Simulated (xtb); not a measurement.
Relaxation of Si(OH)4 (start shape: seesaw). Method: GFN2-xTB (xtb 6.7.1).

```bash
xtb start.xyz --gfn 2 --chrg 0 --uhf 0 --ohess vtight --cycles 600 --iterations 500
```

```xyz
9

Si     0.359387    -0.218920     0.046912
O      0.884913     0.895065     1.219473
H      1.057978     0.516837     2.095730
O     -0.166140    -1.332905    -1.125649
H     -0.339204    -0.954678    -2.001907
O      0.269636     1.032173    -1.101457
H      0.519666     1.909585    -0.772113
O     -0.994197    -0.590741     1.006816
H     -1.592145    -1.256251     0.632088
```

Output:

```
   -------------------------------------------------
          |                Calculation Setup                |
           -------------------------------------------------

          program call               : xtb start.xyz --gfn 2 --chrg 0 --uhf 0 --ohess vtight --cycles 600 --iterations 500
          coordinate file            : start.xyz


           -------------------------------------------------
          |                 G F N 2 - x T B                 |
           -------------------------------------------------

        Reference                      10.1021/acs.jctc.8b01176
      * Hamiltonian:
        H0-scaling (s, p, d)           1.850000    2.230000    2.230000
        zeta-weighting                 0.500000
      * Dispersion:
        s8                             2.700000
        a1                             0.520000
        a2                             5.000000
        s9                             5.000000
      * Repulsion:
        kExp                           1.500000    1.000000
        rExp                           1.000000
      * Coulomb:
        alpha                          2.000000
        third order                    shell-resolved
        anisotropic                    true
        a3                             3.000000
        a5                             4.000000
        cn-shift                       1.200000
        cn-exp                         4.000000
        max-rad                        5.000000


          ...................................................
          :                      SETUP                      :
          :.................................................:
          :  # basis functions                  30          :
          :  # atomic orbitals                  29          :
          :  # shells                           15          :
          :  # electrons                        32          :
          :  max. iterations                   500          :
          :  Hamiltonian                  GFN2-xTB          :
          :  restarted?                      false          :
          :  GBSA solvation                  false          :
          :  PC potential                    false          :
          :  electronic temp.          300.0000000     K    :
          :  accuracy                    1.0000000          :
          :  -> integral cutoff          0.2500000E+02      :
          :  -> integral neglect         0.1000000E-07      :
          :  -> SCF convergence          0.1000000E-05 Eh   :
          :  -> wf. convergence          0.1000000E-03 e    :
          :  Broyden damping             0.4000000          :
          :  net charge                          0          :
          :  unpaired electrons                  0          :
          ...................................................

 iter      E             dE          RMSdq      gap      omega  full diag
   1    -20.1627935 -0.201628E+02  0.779E+00    5.93       0.0  T
   2    -20.2242884 -0.614949E-01  0.467E+00    4.54       1.0  T
   3    -20.2199097  0.437870E-02  0.155E+00    5.19       1.0  T
   4    -20.2307234 -0.108137E-01  0.868E-01    4.45       1.0  T
   5    -20.2308857 -0.162299E-03  0.663E-01    5.05       1.0  T
   6    -20.2350284 -0.414268E-02  0.141E-01    4.76       1.0  T
   7    -20.2350162  0.121835E-04  0.617E-02    4.80       1.0  T
   8    -20.2350224 -0.616778E-05  0.419E-02    4.76       1.0  T
   9    -20.2350373 -0.148989E-04  0.494E-03    4.78       6.7  T
  10    -20.2350372  0.102182E-06  0.498E-03    4.78       6.7  T
  11    -20.2350374 -0.206619E-06  0.149E-03    4.77      22.3  T
  12    -20.2350374 -0.125210E-07  0.955E-04    4.77      34.9  T
  13    -20.2350374 -0.832727E-08  0.235E-05    4.77    1418.6  T

   *** convergence criteria satisfied after 13 iterations ***

         #    Occupation            Energy/Eh            Energy/eV
      -------------------------------------------------------------
         1        2.0000           -0.7978968             -21.7119
       ...           ...                  ...                  ...
        10        2.0000           -0.4926325             -13.4052
        11        2.0000           -0.4795253             -13.0485
        12        2.0000           -0.4676279             -12.7248
        13        2.0000           -0.4578571             -12.4589
        14        2.0000           -0.4488213             -12.2131
        15        2.0000           -0.4424487             -12.0396
        16        2.0000           -0.4319325             -11.7535 (HOMO)
        17                         -0.2564943              -6.9796 (LUMO)
        18                         -0.1137793              -3.0961
        19                         -0.0097534              -0.2654
        20                          0.0719054               1.9566
        21                          0.0929776               2.5300
       ...                                ...                  ...
[...]
 ---------------------------------------------------------------------------
     1  14 Si   4.477 --     6 O    1.113     8 O    1.113     2 O    1.113
                             4 O    1.113
     2   8 O    2.146 --     1 Si   1.113     3 H    0.889
     3   1 H    0.903 --     2 O    0.889
     4   8 O    2.146 --     1 Si   1.113     5 H    0.889
     5   1 H    0.903 --     4 O    0.889
     6   8 O    2.146 --     1 Si   1.113     7 H    0.889
     7   1 H    0.903 --     6 O    0.889
     8   8 O    2.146 --     1 Si   1.113     9 H    0.889
     9   1 H    0.903 --     8 O    0.889
 ---------------------------------------------------------------------------

Topologies differ in total number of bonds
Writing topology from bond orders to xtbtopo.mol

molecular dipole:
                 x           y           z       tot (Debye)
 q only:       -0.000       0.000       0.000
   full:       -0.001       0.001       0.000       0.002
molecular quadrupole (traceless):
                xx          xy          yy          xz          yz          zz
 q only:        0.737      -0.913      -0.073       0.038      -0.025      -0.664
  q+dip:        1.002      -1.241      -0.100       0.052      -0.034      -0.903
   full:        1.008      -1.249      -0.100       0.052      -0.034      -0.908

           -------------------------------------------------
          |                Geometry Summary                 |
           -------------------------------------------------

      molecular mass/u    :       96.1148814
   center of mass at/Å    :        0.0000406       0.0000144      -0.0000044
  moments of inertia/u·Å² :        0.1221540E+03   0.1221595E+03   0.1340402E+03
rotational constants/cm⁻¹ :        0.1380031E+00   0.1379969E+00   0.1257655E+00

 * 8 selected distances

     #   Z          #   Z                                           value/Å
     1  14 Si       2   8 O                                       1.6247319
Molecule has the following symmetry elements: (C2) (S4)
It seems to be the S4 point group
     2   8 O        3   1 H                                       0.9523876
     1  14 Si       4   8 O                                       1.6247457 (max)
     4   8 O        5   1 H                                       0.9524106
     1  14 Si       6   8 O                                       1.6246703
     6   8 O        7   1 H                                       0.9523905
     1  14 Si       8   8 O                                       1.6246944
     8   8 O        9   1 H                                       0.9523793 (min)

 * 2 distinct bonds (by element types)

   Z      Z             #   av. dist./Å        max./Å        min./Å
   1 H    8 O           4     0.9523920     0.9524106     0.9523793
   8 O   14 Si          4     1.6247106     1.6247457     1.6246703

           -------------------------------------------------
          |               Frequency Printout                |
           -------------------------------------------------
 projected vibrational frequencies (cm⁻¹)
eigval :       -0.00    -0.00    -0.00    -0.00    -0.00     0.00
eigval :      202.99   209.46   243.94   244.30   307.90   311.64
eigval :      311.69   311.80   349.43   776.34   848.44   848.58
eigval :      852.01   853.97   922.78   970.89   971.13  3700.18
eigval :     3700.43  3701.34  3703.24
 reduced masses (amu)
   1: 15.66   2: 14.71   3: 17.54   4: 15.53   5: 18.34   6: 18.11   7: 11.98   8: 10.31
   9:  3.09  10:  3.10  11:  4.92  12: 16.08  13: 16.01  14: 14.34  15:  9.83  16: 15.68
  17:  5.67  18:  5.68  19:  2.07  20:  6.33  21: 17.71  22: 19.07  23: 19.07  24:  1.88
  25:  1.88  26:  1.88  27:  1.89
 IR intensities (km·mol⁻¹)
   1:  0.00   2:  0.00   3:  0.00   4:  0.00   5:  0.00   6:  0.00   7:  0.00   8:109.20
   9: 71.42  10: 71.34  11:  0.01  12: 47.99  13: 46.55  14:  6.06  15:352.18  16:  0.00
  17:227.72  18:227.64  19:  0.51  20:211.98  21:177.11  22:502.98  23:503.09  24: 44.77
  25: 45.00  26: 26.24  27:  0.18
 Raman intensities (Ä⁴*amu⁻¹)
   1:  0.00   2:  0.00   3:  0.00   4:  0.00   5:  0.00   6:  0.00   7:  0.00   8:  0.00
   9:  0.00  10:  0.00  11:  0.00  12:  0.00  13:  0.00  14:  0.00  15:  0.00  16:  0.00
  17:  0.00  18:  0.00  19:  0.00  20:  0.00  21:  0.00  22:  0.00  23:  0.00  24:  0.00
  25:  0.00  26:  0.00  27:  0.00
 output can be read by thermo (or use thermo option).
 writing <g98.out> molden fake output.
 recommended (thermochemical) frequency scaling factor: 1.0
           -------------------------------------------------
          |             Thermodynamic Functions             |
           -------------------------------------------------

S4  symmetry found (for desy threshold:  0.10E+00) used in thermo

          ...................................................
          :                      SETUP                      :
          :.................................................:
          :  # frequencies                          21      :
          :  # imaginary freq.                       0      :
          :  linear?                             false      :
          :  only rotor calc.                    false      :
          :  symmetry                               S4      :
          :  rotational number                       2      :
          :  scaling factor                  1.0000000      :
          :  rotor cutoff                   50.0000000 cm⁻¹ :
          :  imag. cutoff                  -20.0000000 cm⁻¹ :
          :.................................................:

    mode    ω/cm⁻¹     T·S(HO)/kcal·mol⁻¹    T·S(FR)/kcal·mol⁻¹   T·S(vib)
   ------------------------------------------------------------------------
       1    202.99    -0.62784 ( 99.63%)    -0.64127 (  0.37%)    -0.62789
       2    209.46    -0.61071 ( 99.68%)    -0.63199 (  0.32%)    -0.61078
       3    243.94    -0.52891 ( 99.82%)    -0.58688 (  0.18%)    -0.52901
       4    244.30    -0.52813 ( 99.82%)    -0.58644 (  0.18%)    -0.52823
   ------------------------------------------------------------------------

   temp. (K)  partition function   enthalpy   heat capacity  entropy
                                   cal/mol     cal/K/mol   cal/K/mol   J/K/mol
 298.15  VIB   20.0                 2860.507     19.649     15.548
         ROT  0.540E+05              888.752      2.981     24.636
         INT  0.108E+07             3749.259     22.630     40.185
         TR   0.912E+27             1481.254      4.968     39.582
         TOT                        5230.5132    27.5985    79.7666   333.7433

       T/K    H(0)-H(T)+PV         H(T)/Eh          T*S/Eh         G(T)/Eh
   ------------------------------------------------------------------------
    298.15    0.833535E-02    0.637917E-01    0.378997E-01    0.258920E-01
   ------------------------------------------------------------------------

         :::::::::::::::::::::::::::::::::::::::::::::::::::::
         ::                  THERMODYNAMIC                  ::
         :::::::::::::::::::::::::::::::::::::::::::::::::::::
         :: total free energy         -20.197405809174 Eh   ::
         ::.................................................::
         :: total energy              -20.223297819389 Eh   ::
         :: zero point energy           0.055456323128 Eh   ::
         :: G(RRHO) w/o ZPVE           -0.029564312913 Eh   ::
         :: G(RRHO) contrib.            0.025892010215 Eh   ::
         :::::::::::::::::::::::::::::::::::::::::::::::::::::

optimized geometry written to: xtbopt.xyz


           -------------------------------------------------
          | TOTAL ENERGY              -20.223297819389 Eh   |
          | TOTAL ENTHALPY            -20.159506142937 Eh   |
          | TOTAL FREE ENERGY         -20.197405809174 Eh   |
          | GRADIENT NORM               0.000082539233 Eh/α |
          | HOMO-LUMO GAP              11.003579095618 eV   |
           -------------------------------------------------
```

Outcome: the intended bonds are there, in a shape that is tetrahedral; minimum. Bonds are judged by distance (1.2 times the sum of covalent radii, 1.32 for bridging hydrogen, 1.5 where pieces are held stiffly; atoms across a flat four-ring of two O, N, S or halogen bridges, and doubly bridged s-block atoms, are not joined).
